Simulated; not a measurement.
Values are calculated unless marked as measured or tabulated.
Ac II, 88 electrons, occupied as [Rn] 7s1 7p1 (not the ground configuration).

Level of theory: Dirac Kohn-Sham, PBE, spin-unpolarised, spherical densities, finite nucleus; open shells fill j = l - 1/2 first; Fermi nuclear charge, rms radius 5.6697 fm (a radial shooting solver on a logarithmic mesh with Libxc functionals).

Energy parts (eV):
total: -701323.46
kinetic: 843599.99
electron-nucleus: -1795556.14
Hartree: 262880.69
exchange-correlation: -12248.01

Orbitals (lengths in bohr, moments of r in powers of bohr; <r^-3> diverges for s and p1/2; r(90%) holds 90 % of the orbital's charge):
| orbital | occ. | eigenvalue (eV) | <r^-3> | <r^4> | r(90%) | <r^2> |
|---|---|---|---|---|---|---|
| 1s1/2 | 2 | -106765.0 | - | 2.337e-07 | 0.0265 | 0.0002874 |
| 2s1/2 | 2 | -19697.07 | - | 0.00003224 | 0.0938 | 0.004257 |
| 2p1/2 | 2 | -18988.23 | - | 0.00001859 | 0.0815 | 0.002951 |
| 2p3/2 | 4 | -15738.77 | 31330 | 0.00003335 | 0.0945 | 0.004120 |
| 3s1/2 | 2 | -4916.934 | - | 0.001150 | 0.228 | 0.02752 |
| 3p1/2 | 2 | -4591.551 | - | 0.0009800 | 0.220 | 0.02479 |
| 3p3/2 | 4 | -3849.606 | 7660 | 0.001502 | 0.244 | 0.03097 |
| 3d3/2 | 4 | -3322.262 | 1358 | 0.0009602 | 0.219 | 0.02335 |
| 3d5/2 | 6 | -3169.165 | 1065 | 0.001087 | 0.226 | 0.02500 |
| 4s1/2 | 2 | -1227.412 | - | 0.02383 | 0.484 | 0.1288 |
| 4p1/2 | 2 | -1081.690 | - | 0.02448 | 0.488 | 0.1290 |
| 4p3/2 | 4 | -891.6448 | 1980 | 0.03630 | 0.538 | 0.1575 |
| 4d3/2 | 4 | -656.1806 | 326.3 | 0.03908 | 0.550 | 0.1587 |
| 4d5/2 | 6 | -620.9404 | 249.2 | 0.04368 | 0.566 | 0.1680 |
| 4f5/2 | 6 | -312.4181 | 59.82 | 0.05057 | 0.587 | 0.1665 |
| 4f7/2 | 8 | -303.5425 | 56.21 | 0.05345 | 0.595 | 0.1714 |
| 5s1/2 | 2 | -269.3086 | - | 0.4606 | 1.01 | 0.5719 |
| 5p1/2 | 2 | -214.3801 | - | 0.5671 | 1.07 | 0.6285 |
| 5p3/2 | 4 | -171.7655 | 441.8 | 0.8520 | 1.18 | 0.7697 |
| 5d3/2 | 4 | -91.4408 | 58.18 | 1.577 | 1.38 | 1.015 |
| 5d5/2 | 6 | -85.2689 | 43.83 | 1.787 | 1.42 | 1.080 |
| 6s1/2 | 2 | -48.2681 | - | 11.64 | 2.27 | 2.851 |
| 6p1/2 | 2 | -32.9403 | - | 19.25 | 2.58 | 3.612 |
| 6p3/2 | 4 | -26.0771 | 69.27 | 31.07 | 2.90 | 4.572 |
| 7s1/2 | 1 | -9.7440 | - | 422.5 | 5.59 | 17.14 |
| 7p1/2 | 1 | -6.6506 | - | 878.9 | 6.72 | 24.62 |
| 7p3/2 | 0 | -5.7687 | 9.240 | 1286 | 7.39 | 29.91 |

The highest occupied level is 7p1/2 at -6.651 eV. The density falls to 0.001 e/bohr^3 at r = 5.34 bohr. The electron density at the nucleus is 4.846e+06 e/bohr^3.

The run behind this took 0.2 s of wall time on one thread (processor not recorded).
